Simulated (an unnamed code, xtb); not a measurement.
One start relaxed at several levels (xtb for GFN2-xTB, else the unnamed code in def2-TZVP with def2 ECPs; the unnamed code runs restricted): TiI4 (intended: SMILES [I][Ti]([I])([I])[I]), all coordinates scaled by 0.88.

```xyz
5

Ti     0.0013     0.0014    -0.0005
I      0.0073     0.3999    -2.2923
I      0.2754     2.0094     1.1413
I     -2.0244    -0.9666     0.6107
I      1.7404    -1.4440     0.5408
```
Charge 0, spin multiplicity 1.

Bonds are judged by distance (1.2 times the sum of covalent radii, 1.32 for bridging hydrogen, 1.5 where pieces are held stiffly; atoms across a flat four-ring of two O, N, S or halogen bridges, and doubly bridged s-block atoms, are not joined).

```
level     first stationary point  lowering from it (kcal/mol)  final structure  point group  I–Ti bonds (Å)  lowest mode (cm⁻¹)  rough cost (core-s, shared machine)
--------  ----------------------  ---------------------------  ---------------  -----------  --------------  ------------------  -----------------------------------
GFN2-xTB                 minimum                          0.0       same bonds           Td  2.642 to 2.643                  44                                    -
PBE                      minimum                          0.0       same bonds           Td           2.554                  47                                  200
PBE0                     minimum                          0.0       same bonds           Td           2.530                  49                                  600
```
